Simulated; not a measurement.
**Ligand exchange: C4H10 + C2H9BN2 → C3H9N + C3H10BN**

Species: C4H10 (isobutane) `CC(C)C`, singlet; C2H9BN2 `CN(C)BN`, singlet; C3H9N (isopropylamine) `CC(C)N`, singlet; C3H10BN `CBN(C)C`, singlet. The partners trade CH3 for NH2: C–CH3 and B–NH2 bonds give way to C–NH2 and B–CH3.

Shapes, held fixed at every level: PBE0-D4/def2-TZVP. Flexible molecules stand in one conformer, not always the lowest. Programs: an electronic-structure code. The zero-point and thermal change to 298 K, harmonic and unscaled (PBE0-D4/def2-TZVP), is -1.6 kJ/mol.

Estimate ΔH(298 K) of this reaction.

The highest level, CCSD(T)/CBS estimate, gives ΔH(298 K) = +108.6 kJ/mol; the levels span +106.2 to +116.8. The column of differences is taken from that level and isn't an error. No measured value is set beside it here. The CBS estimate extrapolates MP2 from def2-TZVPP and def2-QZVPP and adds CCSD(T) − MP2 in the triple-zeta set, cores frozen. Core time is wall time times threads, on shared x86 and Arm servers, and rough.

```tsv
level	kind	ΔH(298 K) (kJ/mol)	less CCSD(T)/CBS estimate	core time (sum over the molecules)
HF/def2-SVP	Hartree–Fock	+116.8	+8.2	–
PBE-D4/def2-TZVPP	GGA	+106.2	-2.4	37 s
B3LYP-D4/def2-TZVPP	global hybrid	+111.1	+2.5	62 s
BHLYP-D4/def2-TZVPP	global hybrid	+114.1	+5.5	39 s
wB97X-V/def2-TZVPP	range-separated hybrid	+108.8	+0.2	1.7 min
CCSD(T)/def2-SVP	coupled cluster or CI	+112.3	+3.7	85 s
CCSD/def2-TZVPP	coupled cluster or CI	+109.3	+0.7	–
CCSD(T)/CBS estimate	coupled cluster or CI	+108.6	0.0	28 min
```

Time and hardware: 28 of the runs behind this (inputs of 13 to 15 atoms) took 1.5 s to 3.6 min of wall time each (median 6.3 s), on 2 to 4 threads of Arm Neoverse V2 or Intel Xeon 6975P-C (where recorded), plus one NVIDIA H100 GPU for 2 of the runs. Some hosts and some GPUs were shared, so the times are rough. The program was a development build.
